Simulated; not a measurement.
Values are calculated unless marked as measured or tabulated.
All-electron atom: the dubnium ion Db+ in [Rn] 5f14 6d2 7s1.5 7p0.5 (fractional occupations, a model configuration). Level of theory: scalar-relativistic Kohn-Sham, HCTH/407, spin-polarised, spherical densities, finite nucleus; open shells are filled with parallel spins first (spin-orbit coupling, left out, can overturn this in heavy ions); Fermi nuclear charge, rms radius 5.96 fm (estimated from 0.836 A^(1/3) + 0.57 fm) (a radial shooting solver on a logarithmic mesh with Libxc functionals).

X-ray form factor f0, the Fourier transform of the density (f0(0) = 104):

sin(theta)/lambda (1/angstrom)  f0 (electrons)
0.05                                   102.678
0.1                                     99.289
0.15                                    94.871
0.2                                     90.107
0.25                                    85.292
0.3                                     80.568
0.4                                     71.760
0.5                                     64.167
0.6                                     57.850
0.8                                     48.246
1                                       41.359
1.25                                    35.009
1.5                                     30.021
2                                       22.173

The run behind this took 0.47 s of wall time on one thread of Arm Neoverse V2. The host was shared with other jobs.
